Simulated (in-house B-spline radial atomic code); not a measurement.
# Ionising neutral nobelium with different functionals

Computed with a B-spline radial code for spherical atoms: four-component Dirac-Coulomb Hamiltonian, Fermi nucleus of rms radius 5.89892 fm, spin-restricted, spherical fractional occupations for the functionals. The ionisation energy is the difference of two self-consistent energies, [Rn] 5f14 7s2 → [Rn] 5f14 7s1, without Breit or QED terms; ε is the level of the shell that loses the electron (mean over j).

Hybrids are left out here: with spherical fractional occupations of an open shell their exact exchange keeps a self-interaction that integer-occupation calculations don't have.

```tsv
method	rung	ΔSCF (eV)	-ε(7s) (eV)
LDA VWN5	LDA	7.16	4.35
relativistic LDA	LDA	7.13	4.33
LDA PW92	LDA	7.17	4.35
LDA exchange-only	LDA	6.24	3.47
PBE	GGA	6.89	4.14
PBEsol	GGA	6.91	4.17
BLYP	GGA	6.90	4.07
RPBE	GGA	6.76	4.04
PW91	GGA	6.94	4.18
BP86	GGA	7.08	4.31
AM05	GGA	6.86	4.10
OLYP	GGA	6.49	3.78
```

Task: How do they compare with the NIST value?

Result: NIST lists 6.626 eV (measured, ground level to ground level). Errors run from -0.39 to +0.54 eV; OLYP is closest (-0.13 eV), but part of that can be cancellation, since the calculations leave out Breit-QED terms, spin polarisation.

Time and hardware: 12 timed runs behind this needed 4.2 to 5.5 s of wall time each (median 4.8 s), on one thread (processor not recorded).
